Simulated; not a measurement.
Species: Np+. Configuration: [Rn] 5f4 6d1 7s1. Calculated with a radial shooting solver on a logarithmic mesh with Libxc functionals: scalar-relativistic Kohn-Sham, PBE, spin-polarised, spherical densities, finite nucleus; open shells are filled with parallel spins first (spin-orbit coupling, left out, can overturn this in heavy ions); Fermi nuclear charge, rms radius 5.7436 fm.

Unscreened Slater integrals over Kohn-Sham orbitals (hartree). They are taken over the spin-up orbitals.

integral,value
"F0(6d,6d)",0.31582
"F2(6d,6d)",0.16531
"F4(6d,6d)",0.10912
"F0(6d,7s)",0.27165
"G2(6d,7s)",0.10648
"F0(6d,5f)",0.39020
"F2(6d,5f)",0.13085
"F4(6d,5f)",0.070717
"G1(6d,5f)",0.084745
"G3(6d,5f)",0.060955
"G5(6d,5f)",0.045211
"F0(6d,6p)",0.37591
"F2(6d,6p)",0.17082
"G1(6d,6p)",0.17977
"G3(6d,6p)",0.11231
"F0(7s,7s)",0.24735
"F0(7s,5f)",0.30917
"G3(7s,5f)",0.022629
"F0(7s,6p)",0.30102
"G1(7s,6p)",0.031251
"F0(5f,5f)",0.66007
"F2(5f,5f)",0.32258
"F4(5f,5f)",0.20838
"F6(5f,5f)",0.15214
"F0(5f,6p)",0.55741
"F2(5f,6p)",0.25571
"G2(5f,6p)",0.18273
"G4(5f,6p)",0.13243
"F0(6p,6p)",0.50744
"F2(6p,6p)",0.27705

Derived for the open shells (J is the average intra-shell exchange parameter used in DFT+U). 5f: F4/F2 = 0.646, F6/F2 = 0.472, J = (286 F2 + 195 F4 + 250 F6)/6435 = 0.02656 hartree. 6d: Racah B = F2/49 - 5 F4/441 = 0.002137 hartree, C = 35 F4/441 = 0.008660 hartree, C/B = 4.05, F4/F2 = 0.660, J = (F2 + F4)/14 = 0.01960 hartree.

Timing: the calculation behind this took 0.38 s of wall time on one thread (processor not recorded).
